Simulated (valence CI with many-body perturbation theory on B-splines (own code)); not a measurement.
## Forbidden lines of Es⁴⁹⁺

Computed by valence CI with perturbative core correlation (CI+MBPT): four valence electrons over a frozen Dirac-Fock core [Kr] 4d10, a basis of 8 s, 8 p, 9 d, 9 f, 6 g, 3 h, 2 i functions for each j, with the one-electron correlation potential Σ1, the two-electron term Σ2, the three-electron term Σ3, Breit, model QED; selected CI, second order for the rest (own B-spline code, finite nucleus).

No measured spectrum was set against this ion. As an estimate, large intervals hold to a few tenths of a per cent, small ones and those within an open d or f shell to about a per cent. Core correlation moves these levels by up to 12000 cm⁻¹, and in measured spectra 5 to 20 % of such shifts remained as error; rates that hang on mixing are uncertain with them. Only levels of the ground parity were solved; by the run's estimate the other parity begins above the list, which can be wrong where configurations are misplaced.

Lines 51 to 100 of 120 in falling wavelength, among levels below 548630 cm⁻¹, chosen from the decays that carry over 1 % of a level's rate. Wavelengths and rates use the calculated energies. Weak lines are less certain than strong ones. Lines between different terms over intervals too small for the method are left out, as are lines whose strength nearly cancels. Where a level lies close to another of its J and parity, the split of strength between their lines is uncertain. Branching is blank where the lifetime is uncertain.

Levels are named by their leading jj configuration (3d3/2^4 stands for four electrons in 3d with j = 3/2), which in mixed levels can hold well under half, so a name can repeat and another be missing. Letters in brackets count levels of one name in rising energy.

```csv
λ vac (Å),Upper,Lower,Type,A (s⁻¹),Branch %
665.2,(4f5/2^2 4f7/2^2) J=4 [a],(4f5/2^3 4f7/2) J=3 [b],M1,4.27e+03,1.9
665.2,(4f5/2^2 4f7/2^2) J=3 [a],(4f5/2^3 4f7/2) J=2 [b],M1,9.47e+03,5.9
656.3,(4f5/2^3 4f7/2) J=2 [a],(4f5/2^4) J=2,M1,4.80e+04,99.8
653.5,(4f5/2^2 4f7/2^2) J=7 [a],(4f5/2^3 4f7/2) J=6 [a],M1,6.91e+04,62.0
650.7,(4f5/2^2 4f7/2^2) J=4 [b],(4f5/2^3 4f7/2) J=5 [b],M1,9.46e+03,9.4
642.0,(4f5/2^2 4f7/2^2) J=8 [a],(4f5/2^3 4f7/2) J=7,M1,3.10e+04,31.8
631.9,(4f5/2^2 4f7/2^2) J=2 [a],(4f5/2^3 4f7/2) J=3 [b],M1,3.40e+04,19.2
631.8,(4f5/2^3 4f7/2) J=5 [c],(4f5/2^3 4f7/2) J=4 [a],M1,3.80e+03,25.2
630.2,(4f5/2^3 4f7/2) J=3 [b],(4f5/2^4) J=2,M1,1.08e+05,93.7
626.1,(4f5/2^2 4f7/2^2) J=1 [a],(4f5/2^3 4f7/2) J=2 [b],M1,5.74e+04,48.5
625.0,(4f5/2^2 4f7/2^2) J=4 [a],(4f5/2^3 4f7/2) J=3 [a],M1,4.81e+04,21.4
621.9,(4f5/2^2 4f7/2^2) J=5 [b],(4f5/2^3 4f7/2) J=5 [b],M1,4.04e+04,50.8
620.4,(4f5/2^2 4f7/2^2) J=3 [a],(4f5/2^3 4f7/2) J=3 [b],M1,3.21e+03,2.0
616.0,(4f5/2^3 4f7/2) J=3 [c],(4f5/2^3 4f7/2) J=4 [a],M1,3.92e+02,3.3
613.0,(4f5/2^3 4f7/2) J=4 [c],(4f5/2^3 4f7/2) J=5 [a],M1,3.25e+02,1.5
612.3,(4f5/2^2 4f7/2^2) J=6 [b],(4f5/2^3 4f7/2) J=5 [b],M1,3.12e+04,48.5
609.4,(4f5/2^2 4f7/2^2) J=2 [b],(4f5/2^3 4f7/2) J=2 [b],M1,8.43e+04,59.9
597.0,(4f5/2^2 4f7/2^2) J=3 [a],(4f5/2^3 4f7/2) J=2 [a],M1,8.95e+04,55.8
595.5,(4f5/2^2 4f7/2^2) J=2 [a],(4f5/2^3 4f7/2) J=3 [a],M1,3.29e+04,18.5
592.6,(4f5/2^3 4f7/2) J=6 [b],(4f5/2^3 4f7/2) J=5 [a],M1,5.69e+04,93.2
589.9,(4f5/2^3 4f7/2) J=2 [b],(4f5/2^4) J=2,M1,1.83e+04,98.9
585.3,(4f5/2^2 4f7/2^2) J=3 [a],(4f5/2^3 4f7/2) J=3 [a],M1,5.08e+04,31.6
574.6,(4f5/2^3 4f7/2) J=4 [a],(4f5/2^4) J=4,M1,9.13e+04,99.7
571.6,(4f5/2^2 4f7/2^2) J=2 [b],(4f5/2^3 4f7/2) J=3 [b],M1,1.46e+04,10.4
571.3,(4f5/2^2 4f7/2^2) J=6 [a],(4f5/2^3 4f7/2) J=5 [a],M1,1.38e+05,89.1
569.5,(4f5/2^2 4f7/2^2) J=5 [a],(4f5/2^3 4f7/2) J=6 [a],M1,5.86e+03,3.6
551.7,(4f5/2^2 4f7/2^2) J=2 [b],(4f5/2^3 4f7/2) J=2 [a],M1,4.01e+04,28.6
550.2,(4f5/2^2 4f7/2^2) J=2 [a],(4f5/2^3 4f7/2) J=1 [a],M1,1.09e+05,61.3
547.7,(4f5/2^2 4f7/2^2) J=2 [c],(4f5/2^3 4f7/2) J=2 [b],M1,1.22e+04,7.1
546.3,(4f5/2^2 4f7/2^2) J=9,(4f5/2^3 4f7/2) J=8,M1,7.56e+04,99.7
544.0,(4f5/2^2 4f7/2^2) J=4 [b],(4f5/2^3 4f7/2) J=3 [b],M1,2.94e+04,29.1
541.3,(4f5/2^2 4f7/2^2) J=4 [a],(4f5/2^3 4f7/2) J=4 [a],M1,1.27e+05,56.7
531.9,(4f5/2^3 4f7/2) J=5 [c],(4f5/2^3 4f7/2) J=5 [a],M1,2.61e+03,17.3
528.5,(4f5/2^2 4f7/2^2) J=5 [a],(4f5/2^3 4f7/2) J=4 [a],M1,1.00e+05,62.3
519.9,(4f5/2^2 4f7/2^2) J=8 [b],(4f5/2^3 4f7/2) J=7,M1,3.76e+04,97.0
517.0,(4f5/2^2 4f7/2^2) J=2 [c],(4f5/2^3 4f7/2) J=3 [b],M1,3.54e+04,20.6
516.8,(4f5/2^2 4f7/2^2) J=4 [b],(4f5/2^3 4f7/2) J=3 [a],M1,3.24e+04,32.1
516.5,(4f5/2^2 4f7/2^2) J=3 [b],(4f5/2^3 4f7/2) J=2 [b],M1,1.34e+04,19.2
515.4,(4f5/2^2 4f7/2^2) J=1 [a],(4f5/2^3 4f7/2) J=1 [a],M1,6.01e+04,50.8
511.2,(4f5/2^2 4f7/2^2) J=3 [a],(4f5/2^3 4f7/2) J=4 [a],M1,6.59e+03,4.1
503.0,(4f5/2^3 4f7/2) J=3 [a],(4f5/2^4) J=4,M1,3.21e+04,84.8
500.7,(4f5/2^2 4f7/2^2) J=2 [c],(4f5/2^3 4f7/2) J=2 [a],M1,5.28e+04,30.8
492.4,(4f5/2^2 4f7/2^2) J=2 [c],(4f5/2^3 4f7/2) J=3 [a],M1,4.75e+04,27.7
489.1,(4f5/2^2 4f7/2^2) J=3 [b],(4f5/2^3 4f7/2) J=3 [b],M1,1.18e+04,17.0
486.8,(4f5/2^2 4f7/2^2) J=6 [b],(4f5/2^3 4f7/2) J=7,M1,1.16e+03,1.8
486.7,(4f5/2^2 4f7/2^2) J=4 [c],(4f5/2^3 4f7/2) J=3 [b],M1,1.27e+05,80.2
479.7,(4f5/2^3 4f7/2) J=3 [b],(4f5/2^4) J=4,M1,7.10e+03,6.2
475.4,(4f5/2^2 4f7/2^2) J=7 [b],(4f5/2^3 4f7/2) J=8,M1,2.47e+04,
474.5,(4f5/2^2 4f7/2^2) J=3 [b],(4f5/2^3 4f7/2) J=2 [a],M1,1.53e+04,21.9
472.2,(4f5/2^2 4f7/2^2) J=5 [b],(4f5/2^3 4f7/2) J=6 [a],M1,3.12e+04,39.2
```

Run time: the calculation behind this took 8.4 min on one thread of Arm Neoverse N1. The host was shared with other jobs, which can slow a run.
